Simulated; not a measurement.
Input (B3LYP-D3(BJ)/def2-TZVP):

Input:
```yaml
crystal:
  periodic: [false, false, false]
  atoms:
    - {symbol: Si, position_ang: [-0.13903853, -0.12936112, -0.00740098]}
    - {symbol: O, position_ang: [-1.24117957, -1.13793725, -0.17113925]}
    - {symbol: Cl, position_ang: [-0.20627356, 1.73421440, -0.67448066]}
    - {symbol: Cl, position_ang: [1.57774818, -0.47471283, 0.91776559]}
basis:
  gaussian:
    orbitals: def2-TZVP
hamiltonian:
  xc: b3lyp
  dispersion: d3bj
relax: {f_tol: 0.002, max_steps: 150}
```

Output:

```
Functional definition: B3LYP
integrals: 0.06 GiB planned
938 factors; their error is unknown
mean field: 0.56 GiB planned
mean field evaluation 1: about -34967.1226 eV, gradient 7.0e1 eV
mean field evaluation 2: about -34861.0053 eV, gradient 2.0e2 eV
mean field evaluation 4: about -34975.6225 eV, gradient 9.7e0 eV
mean field evaluation 8: about -34975.7859 eV, gradient 1.2e-1 eV
mean field evaluation 16: about -34975.8733 eV, gradient 9.0e-5 eV
mean field -34975.87331799 eV, -1285.3396369377 hartree, gradient 1.8e-5 eV, S^2 0.000000; 0 other end points of the search recorded, 0 dependent functions left out
the calculation of the forces begins
reference -34975.87355167 eV, -1285.3396455253 hartree; 28, 28 occupied and 114, 114 virtual orbitals, 938 factors
relax step   1: F+E_penalty+E_count = -34976.11918705 eV  Δ(F+E_penalty+E_count) = +0.000e0 eV  max|allowed force component| = 7.656e-1 eV/Å  Δτ_max = 0.0000 Å  (27 SCF iters, accepted)
these checks for a lower state are left out or cut short: starts, cluster_reference, orbital_swaps, neighbouring_geometries, increment
integrals: 0.06 GiB planned
938 factors; their error is unknown
mean field: 0.55 GiB planned
mean field -34975.90722409 eV, -1285.3408829638 hartree, gradient 2.3e-5 eV, S^2 0.000000; 0 other end points of the search recorded, 0 dependent functions left out
the calculation of the forces begins
reference -34975.90745914 eV, -1285.3408916017 hartree; 28, 28 occupied and 114, 114 virtual orbitals, 938 factors
relax step   2: F+E_penalty+E_count = -34976.15093040 eV  Δ(F+E_penalty+E_count) = -3.174e-2 eV  max|allowed force component| = 1.357e-1 eV/Å  Δτ_max = 0.0267 Å  (29 SCF iters, accepted)
these checks for a lower state are left out or cut short: starts, cluster_reference, orbital_swaps, neighbouring_geometries, increment
integrals: 0.06 GiB planned
938 factors; their error is unknown
mean field: 0.56 GiB planned
mean field evaluation 32: about -34975.9077 eV, gradient 1.8e-5 eV
mean field -34975.90768200 eV, -1285.3408997919 hartree, gradient 1.8e-5 eV, S^2 0.000000; 0 other end points of the search recorded, 0 dependent functions left out
the calculation of the forces begins
reference -34975.90791698 eV, -1285.3409084273 hartree; 28, 28 occupied and 114, 114 virtual orbitals, 938 factors
relax step   3: F+E_penalty+E_count = -34976.15148492 eV  Δ(F+E_penalty+E_count) = -5.545e-4 eV  max|allowed force component| = 5.880e-2 eV/Å  Δτ_max = 0.0112 Å  (30 SCF iters, accepted)
these checks for a lower state are left out or cut short: starts, cluster_reference, orbital_swaps, neighbouring_geometries, increment
integrals: 0.06 GiB planned
938 factors; their error is unknown
mean field: 0.56 GiB planned
mean field -34975.90777976 eV, -1285.3409033845 hartree, gradient 1.8e-5 eV, S^2 0.000000; 0 other end points of the search recorded, 0 dependent functions left out
the calculation of the forces begins
reference -34975.90801479 eV, -1285.3409120215 hartree; 28, 28 occupied and 114, 114 virtual orbitals, 938 factors
relax step   4: F+E_penalty+E_count = -34976.15148929 eV  Δ(F+E_penalty+E_count) = -4.371e-6 eV  max|allowed force component| = 9.599e-2 eV/Å  Δτ_max = 0.0055 Å  (30 SCF iters, accepted)
these checks for a lower state are left out or cut short: starts, cluster_reference, orbital_swaps, neighbouring_geometries, increment
integrals: 0.06 GiB planned
938 factors; their error is unknown
mean field: 0.55 GiB planned
mean field -34975.90782665 eV, -1285.3409051074 hartree, gradient 1.8e-5 eV, S^2 0.000000; 0 other end points of the search recorded, 0 dependent functions left out
the calculation of the forces begins
reference -34975.90806161 eV, -1285.3409137422 hartree; 28, 28 occupied and 114, 114 virtual orbitals, 938 factors
relax step   5: F+E_penalty+E_count = -34976.15165181 eV  Δ(F+E_penalty+E_count) = -1.625e-4 eV  max|allowed force component| = 4.993e-4 eV/Å  Δτ_max = 0.0025 Å  (30 SCF iters, accepted)
integrals: 0.06 GiB planned
938 factors; their error is unknown
mean field: 0.55 GiB planned
mean field evaluation 64: about -34975.9078 eV, gradient 7.7e-5 eV
mean field -34975.90782665 eV, -1285.3409051074 hartree, gradient 1.8e-5 eV, S^2 0.000000; 1 other end points of the search recorded, 0 dependent functions left out
the calculation of the forces begins
reference -34975.90806161 eV, -1285.3409137422 hartree; 28, 28 occupied and 114, 114 virtual orbitals, 938 factors
Total energy: -34976.15188677 eV, -1285.3498741517 hartree
Atom 0 at    -0.156439    -0.143466    -0.007291 Å, force     0.000490     0.000418     0.000091 eV/Å
Atom 1 at    -1.262101    -1.157839    -0.175567 Å, force    -0.000499    -0.000455    -0.000080 eV/Å
Atom 2 at    -0.193090     1.758508    -0.677619 Å, force     0.000295    -0.000328     0.000249 eV/Å
Atom 3 at     1.602887    -0.464999     0.925222 Å, force    -0.000285     0.000365    -0.000260 eV/Å
Dipole moment:     0.475324     0.436081     0.072340 e Å
```
